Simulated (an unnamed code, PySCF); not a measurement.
Ways to break one bond of CB(C)Br [bromo(dimethyl)borane]:

A. CB(C)Br [bromo(dimethyl)borane] → [CH2]B(C)Br + H atom
B. CB(C)Br → C[B]Br + [CH3] (CH3)

Quantity: bond dissociation energy (enthalpy at 298 K, with B3LYP-D3(BJ) rigid-rotor harmonic-oscillator terms), kcal/mol. Geometries: B3LYP-D3(BJ)/def2-TZVP minima from the unnamed code, one conformer each, not searched for the lowest. Frequencies are from the unnamed code or PySCF. Correlated levels leave the core frozen unless marked. Open shells are spin-unrestricted. No spin-orbit coupling. Frozen are the shells of the preceding noble gas and the d and f shells that filled before the atom's block. Non-relativistic. CBS(X,Y): correlation extrapolated as X^-3; Hartree-Fock from the larger set. [CCSD(T)-MP2]/basis is that difference in the basis named.

|  | B3LYP-D4/def2-TZVPD (unnamed code + dftd4) | PBE0/6-31G* (unnamed code) | MP2/6-31G* (unnamed code) | RI-MP2/CBS(cc-pVTZ,cc-pVQZ)+[CCSD(T)-MP2]/cc-pVTZ (unnamed code) |
|---|---|---|---|---|
| A | 93.3 | 92.6 | 87.3 | 96.4 |
| B | 100.3 | 103.4 | 104.5 | 104.7 |
